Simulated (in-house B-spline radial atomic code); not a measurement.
Successive ionisation energies of berkelium; each step leads to the configuration of the next row (after the last: [Ar] 3d9). Dirac energy differences include first-order Breit, QED and recoil terms. NIST's values go from ground level to ground level; the uncertainty of those that are theory runs from under 0.1 % in few-electron ions to several per cent in heavy many-electron ones. Computed with a B-spline radial code for spherical atoms: Dirac-Hartree-Fock, average of the configuration, finite nuclei.

```csv
ion,configuration,ionisation energy (eV),tabulated value (eV),tabulated kind,computed minus tabulated (eV),highest orbital,largest mean radius (bohr)
Bk59+,[Kr] 4d2,3746.6,3797,tabulated theory,-50,4d5/2,0.29198
Bk60+,[Kr] 4d1,3829.0,3877,tabulated theory,-48,4d5/2,0.29082
Bk61+,[Ar] 3d10 4s2 4p6,?,?,tabulated theory,?,?,?
Bk62+,[Ar] 3d10 4s2 4p5,?,?,tabulated theory,?,?,?
Bk63+,[Ar] 3d10 4s2 4p4,4503.1,4365,tabulated theory,138,4p3/2,0.28719
Bk64+,[Ar] 3d10 4s2 4p3,4586.2,4445,tabulated theory,141,4p3/2,0.28604
Bk65+,[Ar] 3d10 4s2 4p2,?,?,tabulated theory,?,?,?
Bk66+,[Ar] 3d10 4s2 4p1,4753.7,5040,tabulated theory,-286,4p3/2,0.28377
Bk67+,[Ar] 3d10 4s2,5270.7,5270,tabulated theory,1,4s1/2,0.26356
Bk68+,[Ar] 3d10 4s1,5362.7,5360,tabulated theory,3,4s1/2,0.26256
Bk69+,[Ar] 3d10,8593.3,8500,tabulated theory,93,3d5/2,0.14202
```

Q: Fill in the row of Bk61+.

A: ionisation energy (eV): 4338.5; tabulated value (eV): 4202; computed minus tabulated (eV): 136; highest orbital: 4p3/2; largest mean radius (bohr): 0.28967.

Q: Fill in the row of Bk62+.

A: ionisation energy (eV): 4420.6; tabulated value (eV): 4281; computed minus tabulated (eV): 140; highest orbital: 4p3/2; largest mean radius (bohr): 0.28835.

Q: Fill in the row of Bk65+.

A: ionisation energy (eV): 4669.7; tabulated value (eV): 4940; computed minus tabulated (eV): -270; highest orbital: 4p3/2; largest mean radius (bohr): 0.2849.

Q: Where is the largest jump?

A: From Bk68+ to Bk69+, by a factor of 1.60 (5362.7 to 8593.3 eV); the highest orbital goes from 4s1/2 to 3d5/2.

Where a p, d or f electron is removed, the computed value is a mean over both j, so it misses the tabulated one by a part of the spin-orbit splitting; averaging over terms and missing correlation add to the gap, relatively most at low charge.

Run times: 12 timed runs behind this took 0.39 to 1.2 s of wall time each (median 0.64 s), on one thread (processor not recorded).
